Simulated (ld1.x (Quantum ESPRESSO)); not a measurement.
Pseudopotential generation for ruthenium: PAW, LDA (PZ), scalar-relativistic.

The input file (ld1.x (Quantum ESPRESSO) 7.5):

```
&input
   title='Ru', zed=44., rel=1, dft='PZ', iswitch=3,
   config='[Kr] 4d7 5s1 5p0',
   nld=3, rlderiv=2.40, eminld=-8.0, emaxld=5.0, deld=0.04
 /
 &inputp
   pseudotype=3, lpaw=.true., tm=.true., lloc=-1, rcloc=1.55,
   nlcc=.false.,
   which_augfun='BESSEL', rmatch_augfun=1.60,
   file_pseudopw='Ru.UPF', file_wfcaegen='ae.wfc', file_wfcncgen='nc.wfc', file_beta='beta', file_chi='chi', file_wfcusgen='us.wfc'
 /
6
4S  1  0   2.00   0.00  1.50  1.90  0.0
5S  2  0   1.00   0.00  1.50  1.90  0.0
4P  2  1   6.00   0.00  2.00  2.10  0.0
5P  3  1   0.00   0.00  2.00  2.10  0.0
4D  3  2   7.00   0.00  1.75  2.20  0.0
4D  3  2   0.00   2.90  1.75  2.20  0.0
 &test
   configts(1)='4s2 4p6 4d7 5s1 5p0'
 /
```

Command:

```bash
ld1.x < Ru.in > Ru.out
```

Output (shortened: banner, matrices, multipoles, cross overlaps and the repeated all-electron block are left out):

```
Program LD1 v.7.5
     --------------------------- All-electron run ----------------------------

     Ru
     scalar relativistic calculation

     atomic number is 44.00
     dft =PZ   lsd =0 sic =0 latt =0  beta=0.20 tr2=1.0E-14
     Exchange-correlation= PZ
                           (   1   1   0   0   0   0   0)
     mesh =1233 r(mesh) = 101.06970 a.u. xmin = -7.00 dx = 0.01250
     1 Ry =  13.60569312 eV, c = 137.03599908

     n l     nl                  e(Ry)          e(Ha)          e(eV)
     1 0     1S 1( 2.00)     -1610.2507      -805.1253    -21908.5768
     2 0     2S 1( 2.00)      -231.5812      -115.7906     -3150.8228
     2 1     2P 1( 6.00)      -207.5555      -103.7777     -2823.9360
     3 0     3S 1( 2.00)       -40.7426       -20.3713      -554.3318
     3 1     3P 1( 6.00)       -32.8475       -16.4238      -446.9136
     4 0     4S 1( 2.00)        -5.6183        -2.8092       -76.4411
     4 1     4P 1( 6.00)        -3.4198        -1.7099       -46.5287
     3 2     3D 1(10.00)       -20.1019       -10.0509      -273.5001
     4 2     4D 1( 7.00)        -0.3971        -0.1985        -5.4022
     5 0     5S 1( 1.00)        -0.3321        -0.1660        -4.5182
     5 1     5P 1( 0.00)        -0.0761        -0.0381        -1.0359

     final scf error:  3.3E-15 reached in  29 iterations

     Etot =   -9052.553611 Ry,   -4526.276805 Ha, -123166.266408 eV

     Ekin =    9358.614021 Ry,    4679.307010 Ha,  127330.430422 eV
     Encl =  -21846.522032 Ry,  -10923.261016 Ha, -297237.074570 eV
     Eh   =    3693.040664 Ry,    1846.520332 Ha,   50246.377963 eV
     Exc  =    -257.686264 Ry,    -128.843132 Ha,   -3506.000224 eV

     normalization and overlap integrals

     s(1S/1S) =  1.000000  <r> =   0.0335  <r2> =    0.0015  r(max) =   0.0216
     s(2S/2S) =  1.000000  <r> =   0.1458  <r2> =    0.0251  r(max) =   0.1229
     s(2P/2P) =  1.000000  <r> =   0.1270  <r2> =    0.0197  r(max) =   0.0981
     s(3S/3S) =  1.000000  <r> =   0.4034  <r2> =    0.1864  r(max) =   0.3600
     s(3P/3P) =  1.000000  <r> =   0.4036  <r2> =    0.1894  r(max) =   0.3555
     s(4S/4S) =  1.000000  <r> =   1.0176  <r2> =    1.1752  r(max) =   0.9078
     s(4P/4P) =  1.000000  <r> =   1.1275  <r2> =    1.4608  r(max) =   0.9785
     s(3D/3D) =  1.000000  <r> =   0.3844  <r2> =    0.1770  r(max) =   0.3022
     s(4D/4D) =  1.000000  <r> =   1.7064  <r2> =    3.6581  r(max) =   1.2102
     s(5S/5S) =  1.000000  <r> =   3.3368  <r2> =   12.8661  r(max) =   2.7273
     s(5P/5P) =  1.000000  <r> =   5.0236  <r2> =   30.1497  r(max) =   3.8221

     ------------------------ End of All-electron run ------------------------

     --------------------- Generating PAW atomic setup --------------------

      Generating local potential from pseudized AE potential:
      Matching radius rcloc =   1.5500

      Local pseudo, rcloc= 1.554 Estimated cut-off energy=    10.44 Ry

      Computing core charge for PAW:

       r > 0.66 : true rho core
       r < 0.66 : rho core = a sin(br)/r    a=  33.77  b=   4.07

      Integrated core pseudo-charge :   7.00
      Wfc-us  4S rcutus= 1.898  Estimated cut-off energy=    15.80 Ry
      Wfc-us  5S rcutus= 1.898  Estimated cut-off energy=    32.26 Ry
      Wfc-us  4P rcutus= 2.098  Estimated cut-off energy=    19.87 Ry
      Wfc-us  5P rcutus= 2.098  Estimated cut-off energy=    37.29 Ry
      Wfc-us  4D rcutus= 2.205  Estimated cut-off energy=    23.98 Ry
      Wfc-us  4D rcutus= 2.205  Estimated cut-off energy=    21.09 Ry

     Required augmentation: BESSEL   radius:    1.600000
     Suggested rho cutoff for augmentation:  38.14 Ry

     Estimated PAW energy = -421.933704 Ryd

     ------------------- End of pseudopotential generation -------------------

     Computing logarithmic derivative in   2.39188
     Computing logarithmic derivative in   2.39188
     Computing the partial wave expansion
     R is outside the sphere for l=    0 j= 0.00
     R is outside the sphere for l=    0 j= 0.00
     R is outside the sphere for l=    1 j= 0.00
     R is outside the sphere for l=    1 j= 0.00
     R is outside the sphere for l=    2 j= 0.00
     R is outside the sphere for l=    2 j= 0.00

     ---------------------- Testing the pseudopotential ----------------------

     Ru
     scalar relativistic calculation

     atomic number is 44.00   valence charge is 16.00
     dft = SLA  PZ   NOGX NOGC   lsd =0 sic =0 latt =0  beta=0.20 tr2=1.0E-14
     mesh =1233 r(mesh) = 101.06970 xmin = -7.00 dx = 0.01250

     n l     nl             e AE (Ry)        e PS (Ry)    De AE-PS (Ry)
     1 0     4S   1( 2.00)       -5.61832       -5.61830       -0.00002
     2 1     4P   1( 6.00)       -3.41980       -3.41978       -0.00001
     3 2     4D   1( 7.00)       -0.39706       -0.39705       -0.00001
     2 0     5S   1( 1.00)       -0.33208       -0.33208       -0.00000
     3 1     5P   1( 0.00)       -0.07614       -0.07614       -0.00000

     eps = 1.1E-15  iter =  8

     Etot =   -9052.553611 Ry,   -4526.276805 Ha, -123166.266408 eV
     Etotps =  -421.933704 Ry,    -210.966852 Ha,   -5740.700488 eV

     Ekin =     263.375770 Ry,     131.687885 Ha,    3583.409902 eV
     Encl =    -588.912286 Ry,    -294.456143 Ha,   -8012.559840 eV
     Ehrt =     161.289128 Ry,      80.644564 Ha,    2194.450374 eV
     Ecxc =    -257.686315 Ry,    -128.843157 Ha,   -3506.000924 eV

     ---------------------- End of pseudopotential test ----------------------
```

The ghost test of this file was not conclusive. Its overlap operator is not positive definite in a basis up to 400 Ry (lowest eigenvalue p -0.58), so the file is unfit for use: the generalised eigenproblem breaks down once the basis is large enough, and its test numbers describe a broken file.

Generation and configuration tests took about 1.9 s on one core of a shared server CPU.
